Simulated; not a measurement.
A nudged elastic band was laid between two geometries of F4Si + H (6 atoms, charge 0, multiplicity 2).

Theory: UKS B3LYP-D4/cc-pVDZ.

```
movable images  : 9
climbing image  : yes
spring          : 5.0 eV/Å²
optimiser       : quadratic models (default)
start path      : through a guess of the saddle point
force threshold : 0.05 eV/Å
iteration limit : 60
end points      : relaxed
```

Initial state:

```xyz
6
Properties=species:S:1:pos:R:3
Si 0.011 0.000 -0.179
F 0.064 0.000 1.433
F 1.513 0.000 -0.766
F -0.767 1.316 -0.691
F -0.767 -1.316 -0.691
H -0.052 0.000 4.206
```

Final state:

```xyz
6
Properties=species:S:1:pos:R:3
Si -0.003 0.000 -0.286
F 0.008 0.000 2.680
F 1.517 0.000 -0.906
F -0.768 1.319 -0.893
F -0.768 -1.319 -0.893
H 0.016 0.000 3.610
```

(1) What changes between the two ends?

(2) What energy profile does the band end with?

(3) What is the geometry of the highest image?

Answers

(1) Bonds broken: Si1–F2. Bonds formed: F2–H6. F4Si + H becomes F3Si + FH.

(2) The forces met the threshold. The highest image is number 5 of 0 to 10, 1.54 eV above the first end and 0.91 eV above the last; the last end lies 0.63 eV above the first. A vibrational analysis at the climbing image gives 3 clearly imaginary modes (1249i, 73i, 73i cm⁻¹): a point of higher order. A lower path may pass nearby, or the ends, which weren't checked, may share the extra mode.

```tsv
image	path coordinate (Å)	energy (eV)	Si1–F2 (Å)	F2–H6 (Å)
0	0.00	0.00	1.61	2.78
1	0.28	0.01	1.61	2.49
2	0.55	0.04	1.61	2.19
3	0.83	0.16	1.61	1.89
4	1.11	0.62	1.67	1.53
5	1.38	1.54	1.92	1.15
6	1.62	1.08	2.19	0.95
7	1.85	0.83	2.39	0.93
8	2.08	0.70	2.58	0.93
9	2.31	0.64	2.77	0.93
10	2.54	0.63	2.97	0.93
```

(3) 
```xyz
6
Properties=species:S:1:pos:R:3
Si -0.003 0.000 0.014
F 0.005 0.000 1.932
F 1.520 0.000 -0.578
F -0.767 1.321 -0.569
F -0.767 -1.321 -0.569
H 0.013 0.000 3.083
```

The run took 120 s on 2 threads of Intel(R) Xeon(R) 6975P-C (Granite Rapids), on a shared host, peak memory 0.23 GiB.
